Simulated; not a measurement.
Input (PBE0/def2-TZVP):

Input:
```yaml
crystal:
  periodic: [false, false, false]
  atoms:
    - {symbol: C, position_ang: [1.07587576, -0.40111956, -0.01394743]}
    - {symbol: N, position_ang: [-0.12323406, 0.39743201, 0.15570559]}
    - {symbol: C, position_ang: [-1.27255696, 0.10626332, -0.14493224]}
    - {symbol: H, position_ang: [1.78042377, 0.15176806, -0.63619520]}
    - {symbol: H, position_ang: [1.53992040, -0.54887034, 0.96180725]}
    - {symbol: H, position_ang: [0.86391878, -1.37062762, -0.47092479]}
    - {symbol: H, position_ang: [-2.14153733, 0.75484330, 0.00865159]}
basis:
  gaussian:
    orbitals: def2-TZVP
hamiltonian:
  xc: {name: PBE0}
magnetization: {spin_polarized: true, initial_magnetization: 1}
relax: {f_tol: 0.003, max_steps: 100}
```

End of the output:

```
mean field evaluation 32: about -3623.5955 eV, gradient 3.7e-4 eV
mean field -3623.59548714 eV, -133.1646779911 hartree, gradient 9.1e-6 eV, S^2 0.754265; 0 other end points of the search recorded, 0 dependent functions left out
the calculation of the forces begins
reference -3623.59551293 eV, -133.1646789391 hartree; 12, 11 occupied and 105, 106 virtual orbitals, 691 factors
relax step   3: F+E_penalty+E_count = -3623.59548714 eV  Δ(F+E_penalty+E_count) = -3.380e-4 eV  max|allowed force component| = 1.658e-2 eV/Å  Δτ_max = 0.0028 Å  (41 SCF iters, accepted)
these checks for a lower state are left out or cut short: starts, cluster_reference, orbital_swaps, neighbouring_geometries, increment
integrals: 0.03 GiB planned
691 factors; their error is unknown
mean field: 0.39 GiB planned
mean field -3623.59550429 eV, -133.1646786213 hartree, gradient 1.7e-5 eV, S^2 0.754264; 0 other end points of the search recorded, 0 dependent functions left out
the calculation of the forces begins
reference -3623.59553008 eV, -133.1646795693 hartree; 12, 11 occupied and 105, 106 virtual orbitals, 691 factors
relax step   4: F+E_penalty+E_count = -3623.59550429 eV  Δ(F+E_penalty+E_count) = -1.715e-5 eV  max|allowed force component| = 8.853e-3 eV/Å  Δτ_max = 0.0007 Å  (30 SCF iters, accepted)
these checks for a lower state are left out or cut short: starts, cluster_reference, orbital_swaps, neighbouring_geometries, increment
integrals: 0.03 GiB planned
691 factors; their error is unknown
mean field: 0.39 GiB planned
mean field -3623.59550543 eV, -133.1646786632 hartree, gradient 8.7e-5 eV, S^2 0.754263; 0 other end points of the search recorded, 0 dependent functions left out
the calculation of the forces begins
reference -3623.59553123 eV, -133.1646796113 hartree; 12, 11 occupied and 105, 106 virtual orbitals, 691 factors
relax step   5: F+E_penalty+E_count = -3623.59550543 eV  Δ(F+E_penalty+E_count) = -1.142e-6 eV  max|allowed force component| = 8.293e-3 eV/Å  Δτ_max = 0.0004 Å  (28 SCF iters, accepted)
these checks for a lower state are left out or cut short: starts, cluster_reference, orbital_swaps, neighbouring_geometries, increment
integrals: 0.03 GiB planned
691 factors; their error is unknown
mean field: 0.39 GiB planned
mean field -3623.59550640 eV, -133.1646786990 hartree, gradient 5.9e-5 eV, S^2 0.754265; 0 other end points of the search recorded, 0 dependent functions left out
the calculation of the forces begins
reference -3623.59553220 eV, -133.1646796470 hartree; 12, 11 occupied and 105, 106 virtual orbitals, 691 factors
relax step   6: F+E_penalty+E_count = -3623.59550640 eV  Δ(F+E_penalty+E_count) = -9.726e-7 eV  max|allowed force component| = 2.635e-3 eV/Å  Δτ_max = 0.0003 Å  (27 SCF iters, accepted)
integrals: 0.03 GiB planned
691 factors; their error is unknown
mean field: 0.39 GiB planned
mean field evaluation 64: about -3623.5952 eV, gradient 1.5e-1 eV
mean field -3623.59550640 eV, -133.1646786990 hartree, gradient 5.9e-5 eV, S^2 0.754265; 1 other end points of the search recorded, 0 dependent functions left out
the calculation of the forces begins
reference -3623.59553220 eV, -133.1646796470 hartree; 12, 11 occupied and 105, 106 virtual orbitals, 691 factors
Total energy: -3623.59553220 eV, -133.1646796470 hartree
Atom 0 at     1.069960    -0.398835    -0.013836 Å, force     0.001132    -0.000890    -0.000220 eV/Å
Atom 1 at    -0.117678     0.399326     0.157372 Å, force    -0.002608    -0.000197    -0.000479 eV/Å
Atom 2 at    -1.264877     0.105541    -0.144093 Å, force     0.002635     0.001045     0.000855 eV/Å
Atom 3 at     1.778302     0.151869    -0.635935 Å, force    -0.000385     0.000020     0.000229 eV/Å
Atom 4 at     1.537931    -0.548383     0.961186 Å, force    -0.000316     0.000221    -0.000229 eV/Å
Atom 5 at     0.857785    -1.369275    -0.471255 Å, force    -0.000169     0.000122     0.000028 eV/Å
Atom 6 at    -2.138612     0.749446     0.006725 Å, force    -0.000290    -0.000320    -0.000184 eV/Å
Dipole moment:     0.132611    -0.051954    -0.002821 e Å
```
